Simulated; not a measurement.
An input meant for the cluster W2O2⁺ (charge 1, quartet; atoms displaced at random, 0.15 Å in each coordinate).

```yaml
crystal:
  periodic: [false, false, false]
  atoms:
    - {symbol: W, position_ang: [-0.375975, -0.894633, 0.460150]}
    - {symbol: W, position_ang: [0.246257, 0.525522, -0.773493]}
    - {symbol: O, position_ang: [-0.941856, -0.116578, -1.012047]}
    - {symbol: O, position_ang: [1.263116, 0.292136, 0.820350]}
basis:
  gaussian: {orbitals: def2-mTZVP, final_grid: {core_spheres: 5, valence_spheres: 4, degree: 11}}
total_charge: 1
magnetization: {spin_polarized: true, initial_magnetization: 3}
hamiltonian: {xc: {name: HF}}
correlation: {method: mp2, frozen_orbitals: {W: 0}}
scf: {omitted_lower_state_checks: [starts]}
```

```sh
$ dft run in.yaml --threads 4 --pin off --events-out ev --progress --plain --max-ram 3916MiB
```

It prints (some lines left out):

```
Functional definition: HF
Error: "frozen_orbitals" has no count for O
```

Something in this input is off. What?

Frozen orbitals are typed for one element alone, and the program wants a count for each (the count typed has to fit that element's core, too). The input was rejected before any iteration.

The run behind this (4 atoms in its input) lasted 0.05 s of wall time on 4 threads of Arm Neoverse V2. The host was shared, so the time is rough. The program was a development build.
